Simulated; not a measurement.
Species: Np V. Configuration: [Xe] 4f14 5d10 5f5 6p6 (not the ground configuration).

All-electron calculation, scalar-relativistic Kohn-Sham, BLYP, spin-polarised, spherical densities, finite nucleus; open shells are filled with parallel spins first (spin-orbit coupling, left out, can overturn this in heavy ions); Fermi nuclear charge, rms radius 5.7436 fm. Program: a radial shooting solver on a logarithmic mesh with Libxc functionals.

Energy parts (Ry):
total: -57487.4731
kinetic: 67820.8462
electron-nucleus: -145463.6619
Hartree: 21117.7085
exchange-correlation: -962.3659

Orbitals (lengths in bohr, moments of r in powers of bohr; <r^-3> diverges for s and p1/2):
| orbital | occ. | eigenvalue (Ry) | <r^-3> | <1/r> | <r^2> |
|---|---|---|---|---|---|
| 1s down | 1 | -8751.676 | - | 125.0 | 0.0002540 |
| 1s up | 1 | -8751.675 | - | 125.0 | 0.0002540 |
| 2s up | 1 | -1645.645 | - | 29.47 | 0.003789 |
| 2s down | 1 | -1645.645 | - | 29.47 | 0.003789 |
| 2p up | 3 | -1363.583 | 49750 | 24.49 | 0.003404 |
| 2p down | 3 | -1363.583 | 49750 | 24.49 | 0.003404 |
| 3s up | 1 | -419.0795 | - | 10.86 | 0.02426 |
| 3s down | 1 | -419.0422 | - | 10.86 | 0.02426 |
| 3p up | 3 | -340.9447 | 12120 | 9.458 | 0.02611 |
| 3p down | 3 | -340.9059 | 12120 | 9.459 | 0.02611 |
| 3d up | 5 | -274.0196 | 1334 | 8.765 | 0.02176 |
| 3d down | 5 | -273.9894 | 1334 | 8.766 | 0.02176 |
| 4s up | 1 | -109.5387 | - | 4.743 | 0.1118 |
| 4s down | 1 | -109.5139 | - | 4.742 | 0.1118 |
| 4p up | 3 | -84.00944 | 3204 | 4.163 | 0.1308 |
| 4p down | 3 | -83.98887 | 3203 | 4.163 | 0.1308 |
| 4d up | 5 | -58.62559 | 322.1 | 3.761 | 0.1425 |
| 4d down | 5 | -58.60315 | 322.0 | 3.760 | 0.1425 |
| 4f up | 7 | -31.86180 | 72.28 | 3.418 | 0.1411 |
| 4f down | 7 | -31.82590 | 72.28 | 3.418 | 0.1410 |
| 5s up | 1 | -26.65155 | - | 2.144 | 0.4775 |
| 5s down | 1 | -26.52809 | - | 2.150 | 0.4754 |
| 5p up | 3 | -18.72894 | 764.1 | 1.846 | 0.6087 |
| 5p down | 3 | -18.56468 | 771.1 | 1.853 | 0.6053 |
| 5d up | 5 | -10.46900 | 62.72 | 1.533 | 0.8448 |
| 5d down | 5 | -10.26358 | 63.47 | 1.540 | 0.8398 |
| 6s up | 0 | -6.41456 | - | 0.9340 | 2.222 |
| 6s down | 0 | -6.20206 | - | 0.9256 | 2.257 |
| 6p up | 3 | -4.41093 | 138.0 | 0.7622 | 3.212 |
| 6p down | 3 | -4.24566 | 131.8 | 0.7492 | 3.305 |
| 5f up | 5 | -3.04699 | 6.780 | 1.012 | 1.978 |
| 5f down | 0 | -2.83195 | 6.658 | 1.0000 | 2.073 |
| 6d up | 0 | -2.47327 | 8.007 | 0.5494 | 5.982 |
| 6d down | 0 | -2.38438 | 7.331 | 0.5328 | 6.287 |

The highest occupied level is 5f up at -41.456 eV. The configuration is held as typed, so some empty levels lie below it. The electron density at the nucleus is 7.467e+06 e/bohr^3 (large components only). The density falls to 0.001 e/bohr^3 at r = 3.45 bohr.

Time and hardware: the calculation behind this took 0.44 s (wall time) on one thread of Arm Neoverse N1. The host was shared, so the time is rough.
